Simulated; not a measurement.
Program: an electronic-structure code. Geometries: PBE0-D4/def2-TZVP. ΔE: electronic, gas phase. CCSD(T)/CBS is the MP2 limit (def2-TZVPP, def2-QZVPP) plus CCSD(T) − MP2 in def2-TZVPP, frozen cores. DFT in def2-TZVPP. def2 core potentials past Kr. For Ga, Sn outer-core shells are correlated without core-valence functions, which leaves a few kJ/mol of doubt a bond. Scalar relativity is left out up to krypton.

`[GaH2][SnH3]` + `CC1=NC1` → `CC1=N[CH]1[SnH3]` + `[GaH3]`  (formal exchange of groups at the Sn–Ga bond)

`[GaH2][SnH3]`:

Z-matrix (Å, degrees):
```
Sn
Ga 1 2.619
H 1 1.713 2 110.3
H 1 1.711 2 112.2 3 -118.6
H 1 1.710 2 113.4 3 119.7
H 2 1.573 1 120.0 3 77.3
H 2 1.572 1 121.0 3 -102.0
```

`CC1=NC1`:

Z-matrix (Å, degrees):
```
C
C 1 1.467
H 1 1.093 2 109.9
H 1 1.093 2 109.9 3 117.6
H 1 1.091 2 110.7 3 -121.2
N 2 1.248 1 141.1 3 121.0
C 2 1.444 1 150.3 3 -58.9
H 7 1.087 2 120.8 1 79.8
H 7 1.087 2 120.8 1 -79.9
```

`CC1=N[CH]1[SnH3]`:

Z-matrix (Å, degrees):
```
C
C 1 1.465
H 1 1.093 2 109.6
H 1 1.091 2 110.8 3 -121.1
H 1 1.093 2 109.9 3 117.5
N 2 1.246 1 141.4 3 121.2
C 2 1.449 1 148.9 3 -57.5
Sn 7 2.140 2 123.3 1 78.5
H 7 1.091 2 117.6 1 -81.6
H 8 1.710 7 108.0 2 8.7
H 8 1.711 7 110.3 2 -110.8
H 8 1.707 7 110.7 2 128.7
```

`[GaH3]`:

Cartesian coordinates in Å:
```
Ga 0.001 0.000 0.000
H 0.061 -0.876 1.299
H -0.555 1.466 0.068
H 0.493 -0.589 -1.367
```

CCSD(T)/CBS gives +82.5 kJ/mol.

(1) Another level gave +85.2 kJ/mol. Which?
A. BLYP/def2-TZVPP
B. SCS-MP2/def2-TZVPP
C. revPBE-D4/def2-TZVPP
D. r2SCAN-D4/def2-TZVPP

Largest T1 diagnostic among the species: 0.014.

## Answers

(1) D. r2SCAN-D4 85.2, BLYP 89.4, SCS-MP2/def2-TZVPP 75.8, revPBE-D4 80.4 kJ/mol.

The D4 term adds −5.7 kJ/mol with B3LYP and −3.2 kJ/mol with PBE0; it sums over pairs of atoms, weighted by their polarisabilities, and B3LYP, whose exchange is more repulsive, gets the larger term. In def2-TZVPP, CCSD(T) changes the Hartree–Fock value by −12.5 kJ/mol (the triples alone add −3.6 kJ/mol) and MP2 changes it by −15.8 kJ/mol.

B3LYP here is the variant with VWN-RPA as its local correlation; programs differ in this.

CCSD(T)/CBS has its own doubt, a few kJ/mol and more with outer-core shells, so smaller differences from it don't rank the levels.

Wall times of runs on species here (4 to 12 atoms): revPBE-D4/def2-TZVPP single point (4 runs), 0.65 to 1.8 s each on 2 to 4 threads; PBE0-D4/def2-TZVPP single point (4 runs), 0.75 to 2.4 s each on 2 to 4 threads; r2SCAN-D4/def2-TZVPP single point (4 runs), 1.3 to 4.3 s each on 2 to 4 threads; MP2/def2-QZVPP single point (3 runs), 13 to 18 s each on 2 to 4 threads; CCSD(T)/def2-QZVPP single point, 29 s on 2 threads; PBE0-D4/def2-TZVP vibrational analysis (4 runs), 14 s to 2.1 min each on 2 to 4 threads. They ran on various Arm Neoverse and Intel Xeon processors (where recorded). Some hosts were shared, and the program was a development build.
